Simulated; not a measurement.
Input (RI-MP2/aug-cc-pV(Q+d)Z): A basis named .json is the Basis Set Exchange file of that set.

Input:
```yaml
crystal:
  periodic: [false, false, false]
  atoms:
    - {symbol: F, position_ang: [-1.11635281, -0.58424810, 0.02514002]}
    - {symbol: S, position_ang: [0.00367170, 0.66425688, -0.02689781]}
    - {symbol: F, position_ang: [1.10982535, -0.59665303, 0.02267831]}
basis:
  gaussian:
    orbitals: aug-cc-pV_Q+d_Z.json
    fitting: {mean_field: def2-universal-jkfit, correlation: aug-cc-pVQZ-RIFIT.json}
magnetization: {spin_polarized: true, initial_magnetization: 2}
correlation: {method: mp2, electrons: outside_noble_gas}
```

End of the output:

```
WARN dft: RAYON_NUM_THREADS=1 ignored (pool sized by the plan → 1); use --threads N
Functional definition: HF
integrals: 0.22 GiB planned
282 factors; integrals over basis functions are off by at most 1.4e0 eV
530 factors; integrals over basis functions are off by at most 7.1e-1 eV
mean field: 0.69 GiB planned
mean field evaluation 1: about -16226.1328 eV, gradient 2.6e1 eV
mean field evaluation 2: about -16227.7453 eV, gradient 1.8e1 eV
mean field evaluation 4: about -16228.7663 eV, gradient 1.2e0 eV
mean field evaluation 8: about -16228.7909 eV, gradient 2.1e-6 eV
mean field -16228.79085427 eV, -596.3970636251 hartree, gradient 2.1e-6 eV, S^2 2.039944; 0 other end points of the search recorded, 0 dependent functions left out
7 core orbitals not correlated
reference -16228.79085427 eV, -596.3970636251 hartree; 11, 9 occupied and 231, 233 virtual orbitals, 530 factors
second order -20.08492029 eV of doubles, -0.00000000 eV of singles
Total energy: -16248.87577456 eV, -597.1351708315 hartree
```
